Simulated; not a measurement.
**Nudged elastic band run: Sn4H4CSe8**

The input (input.yaml):

```yaml
crystal:
  lattice:
    - [7.74, 0.0, 0.0]
    - [-3.87, 6.703037, 0.0]
    - [0.0, 0.0, 15.9]
  atoms:
    - { symbol: Sn, position: [0.00771835, 0.00842114, 0.12242146] }
    - { symbol: Se, position: [0.34135263, 0.17509026, 0.22226894] }
    - { symbol: Se, position: [0.17459197, 0.34183502, 0.02239169] }
    - { symbol: Sn, position: [0.00831101, 0.50858669, 0.12257223] }
    - { symbol: Se, position: [0.34133606, 0.67530318, 0.22274745] }
    - { symbol: Se, position: [0.17470335, 0.84191278, 0.02252253] }
    - { symbol: Sn, position: [0.50805764, 0.00805343, 0.12267218] }
    - { symbol: Se, position: [0.84154409, 0.17522918, 0.22268983] }
    - { symbol: Se, position: [0.67465504, 0.34168939, 0.02267475] }
    - { symbol: Sn, position: [0.50789647, 0.50884662, 0.1222741] }
    - { symbol: Se, position: [0.84126848, 0.67505508, 0.22243016] }
    - { symbol: Se, position: [0.67464016, 0.84180633, 0.02218835] }
    - { symbol: C, position: [0.29470428, 0.41449904, 0.47347558] }
    - { symbol: H, position: [0.15699062, 0.31838189, 0.43881504] }
    - { symbol: H, position: [0.41533442, 0.39370243, 0.44895114] }
    - { symbol: H, position: [0.33425779, 0.57063954, 0.46570792] }
    - { symbol: H, position: [0.27207765, 0.37500189, 0.54030385] }
basis:
  ecutwfc: 420.0
kpoints:
  mp_grid: { grid: [2, 2, 1] }
hamiltonian:
  xc: pbe
scf:
  occupations: { method: gaussian, width: 0.02 }
  lower_state_search: "off"
neb:
  images: 7
  f_tol: 0.03
  initial_path: linear
  max_iterations: 58
  final_atoms:
    - { symbol: Sn, position: [0.00805764, 0.00805343, 0.12267218] }
    - { symbol: Se, position: [0.34154409, 0.17522918, 0.22268983] }
    - { symbol: Se, position: [0.17465504, 0.34168939, 0.02267475] }
    - { symbol: Sn, position: [0.00789647, 0.50884662, 0.1222741] }
    - { symbol: Se, position: [0.34126848, 0.67505508, 0.22243016] }
    - { symbol: Se, position: [0.17464016, 0.84180633, 0.02218835] }
    - { symbol: Sn, position: [0.50771835, 0.00842114, 0.12242146] }
    - { symbol: Se, position: [0.84135263, 0.17509026, 0.22226894] }
    - { symbol: Se, position: [0.67459197, 0.34183502, 0.02239169] }
    - { symbol: Sn, position: [0.50831101, 0.50858669, 0.12257223] }
    - { symbol: Se, position: [0.84133606, 0.67530318, 0.22274745] }
    - { symbol: Se, position: [0.67470335, 0.84191278, 0.02252253] }
    - { symbol: C, position: [0.79470428, 0.41449904, 0.47347558] }
    - { symbol: H, position: [0.65699062, 0.31838189, 0.43881504] }
    - { symbol: H, position: [0.91533442, 0.39370243, 0.44895114] }
    - { symbol: H, position: [0.83425779, 0.57063954, 0.46570792] }
    - { symbol: H, position: [0.77207765, 0.37500189, 0.54030385] }
  order_check: true
```

Command:

```bash
$ dft run input.yaml --threads 4 --pin off --max-ram 10240MiB --backend cpu --events-out ev --progress --plain --runs-dir out
```

Output, in part (warnings, iteration lines):

```
NEB end point (image 0): max|allowed force component| = 2.235e-2 eV/Å (the criterion of neb.relax_end_points is 1.000e-2)
NEB iter   1: max|band force component| = 2.053e-2 eV/Å  barrier→ = 0.0013 eV  barrier← = 0.0013 eV  CI = image 2  CI's point: of a kind that is not told: the force calls were inconclusive, a negative curvature could not be distinguished from the path's own, the only one lies far off the path, or fixed occupations may fill a level only in part  Δτ_max = 0.0000 Å  (485 SCF iters)
```

The run converged. The top lies less than 8 meV above the higher end, about what the thresholds resolve: the motion is nearly free. By the program's own check the climbing image is of a kind that is not told: the force calls were inconclusive, a negative curvature could not be distinguished from the path's own, the only one lies far off the path, or fixed occupations may fill a level only in part (lowest curvatures found: -0.00 and 0.00 eV/Å²). Limits of this set-up: slab without dipole correction, no dispersion correction for a molecule that may bind weakly.

Final band:

```json
{"image": "0", "path coordinate (Å)": "0.00", "energy (eV)": "0.000"}
{"image": "1", "path coordinate (Å)": "0.91", "energy (eV)": "0.001"}
{"image": "2", "path coordinate (Å)": "1.82", "energy (eV)": "0.001"}
{"image": "3", "path coordinate (Å)": "2.73", "energy (eV)": "0.001"}
{"image": "4", "path coordinate (Å)": "3.64", "energy (eV)": "0.001"}
{"image": "5", "path coordinate (Å)": "4.54", "energy (eV)": "0.000"}
{"image": "6", "path coordinate (Å)": "5.45", "energy (eV)": "-0.001"}
{"image": "7", "path coordinate (Å)": "6.36", "energy (eV)": "-0.001"}
{"image": "8", "path coordinate (Å)": "7.27", "energy (eV)": "0.000"}
```

Time of the run: 4.6 min on 4 threads of Intel(R) Xeon(R) Platinum 8488C (Sapphire Rapids), on a shared host, peak memory 4.5 GiB.
